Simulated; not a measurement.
System: GaO$_{2}$H$_{3}$, charge 0, singlet. GaO2H3 (SMILES [GaH]([OH])[OH]).
B3LYP-D3(BJ)/def2-TZVP minimum from the program:
```
Ga
O 1 1.7869
H 2 0.9633 1 112.93
O 1 1.7968 2 112.40 3 0.00
H 4 0.9617 1 115.19 2 180.00
H 1 1.5468 2 121.51 3 -180.00
```

Total energies in hartree. UHF or UKS for unpaired electrons; spin-orbit terms are left out. Cores are frozen in correlated methods (noble-gas shells, and filled d and f shells in the p block). No relativity. Where a partner has so few electrons that a lower coupled-cluster level is exact, that level stands in.

```tsv
species	HF/cc-pVTZ	CCSD(T)/cc-pVTZ	HF/cc-pVQZ	CCSD(T)/cc-pVQZ	CCSDT(Q)/cc-pVTZ
1: GaO2H3 (SMILES [OH][GaH][OH])	-2074.87789	-2075.48241	-2074.89564	-2075.54260	-2075.48380
2: Ga (doublet)	-1923.26189	-1923.30928	-1923.26422	-1923.31345	-1923.30958
3: H (doublet)	-0.49981	-0.49981	-0.49995	-0.49995	-0.49981
4: O (triplet)	-74.81176	-74.97396	-74.81729	-74.99357	-74.97430
```

### Question
Work out the atomisation energy (electronic, to ground-state atoms) in kJ/mol: take Hartree-Fock from cc-pVQZ, extrapolate the CCSD(T) correlation energy as X^-3 (X = 3, 4), and add CCSDT(Q) - CCSD(T) in cc-pVTZ. 1 hartree = 2625.5 kJ/mol.

### Answer

Species 1: correlation (64·(-0.64696) - 27·(-0.60452))/37 = -0.67793; step -0.00139; E1 = -2074.89564 + (-0.67793) + (-0.00139) = -2075.57496
Species 2: correlation (64·(-0.04923) - 27·(-0.04739))/37 = -0.05057; step -0.00030; E2 = -1923.26422 + (-0.05057) + (-0.00030) = -1923.31509
Species 3: correlation (64·(0.00000) - 27·(0.00000))/37 = 0.00000; step +0.00000; E3 = -0.49995 + (0.00000) + (+0.00000) = -0.49995
Species 4: correlation (64·(-0.17628) - 27·(-0.16220))/37 = -0.18655; step -0.00034; E4 = -74.81729 + (-0.18655) + (-0.00034) = -75.00418
-1·E1 +1·E2 +3·E3 +2·E4 = 0.75166 hartree = 1973.5 kJ/mol.
